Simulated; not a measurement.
Cs IV, configuration [Kr] 4d9.5 5s2 5p4 6s0.5 (fractional occupations, a model configuration).

All-electron calculation, Dirac Kohn-Sham, LDA (Slater exchange, Perdew-Wang correlation), spin-unpolarised, spherical densities, point nucleus; open shells fill j = l - 1/2 first. Program: a radial shooting solver on a logarithmic mesh with Libxc functionals.

Energy parts (hartree):
part                       energy
total                  -7780.3545
kinetic                 8284.3918
electron-nucleus      -18857.6596
Hartree                 2978.0707
exchange-correlation    -185.1575

Orbitals (lengths in bohr, moments of r in powers of bohr):
orbital  occ.  eigenvalue (hartree)   <1/r>
1s1/2       2             -1314.593   59.35
2s1/2       2             -207.3673   13.91
2p1/2       2             -195.2594   13.90
2p3/2       4             -182.3305   12.73
3s1/2       2             -44.19789   4.982
3p1/2       2             -39.13188   4.898
3p3/2       4             -36.65428   4.608
3d3/2       4             -27.72182   4.469
3d5/2       6             -27.19506   4.395
4s1/2       2              -9.41350   2.045
4p1/2       2              -7.58951   1.940
4p3/2       4              -7.07469   1.845
4d3/2       4              -4.09667   1.617
4d5/2     5.5              -4.01017   1.594
5s1/2       2              -2.11384  0.8097
5p1/2       2              -1.61710  0.7208
5p3/2       2              -1.53721  0.6906
6s1/2     0.5              -0.75237  0.3646

The highest occupied level is 6s1/2 at -20.473 eV. The density falls to 0.001 e/bohr^3 at r = 4.04 bohr.

The calculation behind this took 0.14 s (wall time) on one thread (processor not recorded).
